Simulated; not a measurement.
Basis sets compared for Cu(CNMe)(NH2) (C2H5CuN2). Total charge 0; singlet. Geometry r2SCAN-D4/def2-SVP. The program on 4 threads of AMD EPYC 7R43 on a shared host; times are rough, and most runs start from earlier orbitals.

```xyz
10

Cu    0.698    0.472    1.463
C    -0.048   -0.096   -0.048
N    -0.538   -0.442   -1.064
C    -1.127   -0.872   -2.264
H    -1.824   -0.109   -2.644
H    -1.684   -1.810   -2.106
H    -0.352   -1.049   -3.025
N     1.448    1.014    3.005
H     2.447    1.205    3.068
H     0.980    1.685    3.613
```

The 6-31G sets use Cartesian d functions.

Binding counts from free atoms (Cu doublet, C triplet, N quartet, H doublet) in the same basis, without a counterpoise term.

```tsv
level	functions	energy (Eh)	HOMO (eV)	LUMO (eV)	binding per atom (eV)	wall time
HF/STO-3G	43	-1805.4482	-3.27	4.00	–	0.7 s
HF/6-31G	75	-1826.0671	-7.55	2.35	2.40	0.65 s
PBE-D4/def2-SVP	112	-1828.3844	-3.45	-1.35	4.03	1.4 s
PBE0-D4/def2-SVP	112	-1828.3849	-4.50	-0.52	3.85	1.8 s
```

**Question.** Estimate the rows for HF/def2-TZVP, PBE-D4/def2-TZVP, PBE0-D4/def2-TZVP.

**Answer.** 
| level | functions | energy (Eh) | HOMO (eV) | LUMO (eV) | binding per atom (eV) | wall time |
| --- | --- | --- | --- | --- | --- | --- |
| HF/def2-TZVP | 199 | -1826.5053 | -7.75 | 2.42 | 2.43 | 2.5 s |
| PBE-D4/def2-TZVP | 199 | -1828.8571 | -3.96 | -1.66 | 3.97 | 2.4 s |
| PBE0-D4/def2-TZVP | 199 | -1828.8459 | -4.98 | -0.78 | 3.80 | 3.7 s |
